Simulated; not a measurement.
Correlation energies of C6H15InO, SMILES `C[CH](C)[In]([OH])[CH](C)C` by basis set

```xyz
23

C    -0.3308    1.4423   -2.7438
C     0.0949    1.6770   -1.3032
C    -0.7660    2.7360   -0.6262
In    0.0965   -0.1895   -0.1771
O    -0.5427   -1.7521   -1.2810
C     0.5366   -1.0415    1.7690
C     1.7228   -1.9898    1.6485
C    -0.6965   -1.7632    2.2959
H    -0.3005    2.3773   -3.3183
H     0.3138    0.7239   -3.2568
H    -1.3566    1.0654   -2.8058
H     1.1360    2.0181   -1.2919
H    -1.8174    2.4354   -0.5766
H    -0.4376    2.9522    0.3938
H    -0.7350    3.6796   -1.1862
H    -0.7645   -1.5325   -2.1878
H     0.7967   -0.2231    2.4465
H     2.6385   -1.4808    1.3337
H     1.9335   -2.4667    2.6148
H     1.5236   -2.7905    0.9307
H    -1.5377   -1.0855    2.4667
H    -1.0322   -2.5384    1.6019
H    -0.4754   -2.2536    3.2532
```

The species carries charge 0 and has multiplicity 1. Correlated methods include outer-core shells of In, which these sets cover unevenly. In takes the def2 core potential. The geometry is a stationary point of PBE0-D4/def2-TZVP. It is one conformer, not always the lowest. Frozen core, restricted reference.

```csv
basis,HF (Eh),MP2 corr.,CCSD corr.,(T),CCSD(T) total
def2-SVP,-499.76355,-1.16016,-1.25175,-0.03830,-501.05360
def2-TZVPP,-500.12512,-1.61085,-1.66956,-0.06501,-501.85969
def2-QZVPP,-500.14157,-1.88612,–,–,–
```

Wall-clock times of runs on this molecule (23 atoms): PBE0-D4/def2-SVP single point, 3.4 s on 4 threads; CCSD(T)/def2-SVP single point, 4.5 s on one NVIDIA H100 GPU, with 4 threads; MP2/def2-QZVPP single point, 8.5 s on one NVIDIA H100 GPU, with 4 threads; PBE0-D4/def2-TZVP relaxation, 2 min on one NVIDIA H100 GPU, with 4 threads. The processor was AMD EPYC 7R13. The hosts and some GPUs were shared, so the times are rough. The program was a development build.
